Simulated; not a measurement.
The cluster FeC₄⁺, relaxed as a doublet with UKS PBE-D4/def2-SVP, starting from the GFN2-xTB geometry. Force threshold 0.02 eV/Å.

The charge 1 doublet is spin-contaminated (final ⟨S²⟩ up to 2.55, 0.75 for a pure state). The relaxation made no stability test and no search for a lower SCF solution. No other spin state of charge 1 was run. Another isomer (doublet) lies 0.06 eV lower at PBE-D4/def2-TZVP; other spin states weren't run for this one.

Start:

```xyz
5

Fe    0.391   -0.501   -2.865
C    -0.006    0.279    1.400
C     0.048    0.025    0.091
C    -0.557    0.402    2.500
C     0.123   -0.205   -1.127
```

```
        step  energy (eV)  largest force component (eV/Å)  SCF passes
           1  -38499.6506                           3.479         225
           2  -38499.8851                           1.517          64
           3  -38499.9410                           0.313          65
           4  -38499.9438                           0.269         222
           5  -38499.9495                           0.166         147
6 (rejected)  -38499.9427                           0.306          90
           7  -38499.9584                           0.174         105
8 (rejected)  -38499.9583                           0.172          81
           9  -38499.9591                           0.018          74
```

Force components are those of the run's own axes.

End:

```xyz
5

Fe    0.409   -0.503   -2.882
C    -0.100    0.255    1.365
C     0.013    0.019    0.083
C    -0.494    0.435    2.615
C     0.172   -0.206   -1.182
```

By distances, no bond broke or formed. The bond that changes most is C2–C4, from 1.24 to 1.32 Å (atoms count from 1).

No frequencies were taken in this run, so the end may be a saddle point.

It took 40 s on 4 threads of Intel Xeon on a shared host.
